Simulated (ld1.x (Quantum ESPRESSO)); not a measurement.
## Cf: one change to a PAW potential, before and after

Cf (Z = 98), PAW, made with ld1.x (Quantum ESPRESSO) 7.5 (LDA (PZ), scalar-relativistic). Core [Xe] 4f14 5d10, reference 5f10 6s2 6p6 6d1 7s1 7p0. Waves: 6s (bound): rcut 1.65, rcutus 1.80 bohr; 7s (bound): rcut 1.65, rcutus 1.80 bohr; 6p (bound): rcut 2.20, rcutus 2.25 bohr; 7p (bound, empty): rcut 2.20, rcutus 2.25 bohr; 6d (bound): rcut 2.05, rcutus 2.85 bohr; 6d channel at 0.75 Ry: rcut 2.05, rcutus 2.85 bohr; 5f (bound): rcut 1.00, rcutus 1.15 bohr; 5f channel at 0.3 Ry: rcut 1.00, rcutus 1.15 bohr. Local part: all-electron potential smoothed inside 2.40 bohr (lloc = -2). Core correction: Bessel-smoothed model core inside 0.65 bohr. Augmentation charge: PSQ, inside the norm-conserving radii.

Change: all radii but the core radius scaled by about 0.75 (s 1.34, p 1.68, d 2.14, f 0.86 bohr, rcut 1.24/1.64/1.54/0.74); local potential all-electron potential smoothed inside 1.80 bohr (lloc = -2).

Cutoffs: the cutoffs (Ry, on a coarse ladder) from which the occupation-weighted sum of valence levels, in a spherical-Bessel basis at the reference potential, stays within 10 and 1 mRy of its value at 400 Ry; they do not see the model core or the augmentation charge, which bear on the density cutoff. Errors are all-electron minus pseudo energies relative to the spin-unpolarised reference configuration.

Q: What does the change do?

A: Of the 9 tests that both files solve, the error grows in 0 and shrinks in 3 by more than 15 % and 0.3 meV (median size 11.9 → 11.6 meV); neither file shows a bound ghost at the reference potential, the only one tested. Less of the atom is replaced, so other configurations are described better.

| quantity | base | changed |
| --- | --- | --- |
| cutoff, loose | 160 Ry | 200 Ry |
| cutoff, tight | 230 Ry | over 300 Ry |
| loose cutoff by channel (10 mRy a level) | s 15 Ry, p 12 Ry, d 8 Ry, f 100 Ry | s 21 Ry, p 15 Ry, d 12 Ry, f 160 Ry |
| bound ghosts | none | none |
| error for 5f10 6s2 6p6 6d0 7s2 7p0, meV [ΔE -3.24 eV] | +3.8 | +3.7 |
| error for 5f10 6s2 6p6 6d0 7s1 7p0, meV [ΔE 3.62 eV] | -2.3 | -2.1 |
| error for 5f10 6s2 6p6 6d0 7s0 7p0, meV [ΔE 16.21 eV] | -12 | -12 |
| error for 5f10 6s2 6p5 6d0 7s2 7p0, meV [ΔE 26.06 eV] | -52 | -54 |
| error for 5f10 6s1 6p6 6d0 7s2 7p0, meV [ΔE 58.94 eV] | -77 | -78 |
| error for 5f8 6s2 6p6 6d0 7s0 7p0, meV [ΔE 83.03 eV] | +16 | -16 |
| error for 5f9 6s2 6p6 6d0 7s0 7p0, meV [ΔE 41.96 eV] | +24 | +20 |
| error for 5f10 6s2 6p6 6d1 7s1 7p0 (spin-polarised), meV [ΔE -2.61 eV] | -5.9 | -4.8 |
| error for 5f10 6s2 6p6 6d0 7s2 7p0 (spin-polarised), meV [ΔE -5.24 eV] | -3.7 | -2.6 |
| lowest overlap eigenvalue by channel | s 0.18, p 0.18, d 0.98, f 1.00 | s 0.31, p 0.49, d 0.81, f 1.00 |

Changed file: These tests converged, but a pseudo level misses the all-electron one widely, so the file describes the atom poorly there or has found another state: 5f10 6s2 6p6 6d0 7s1 7p0: empty 7p by 3.7 eV.

Run times: two timed runs behind this took 3 s of wall time each, on one thread (processor not recorded).
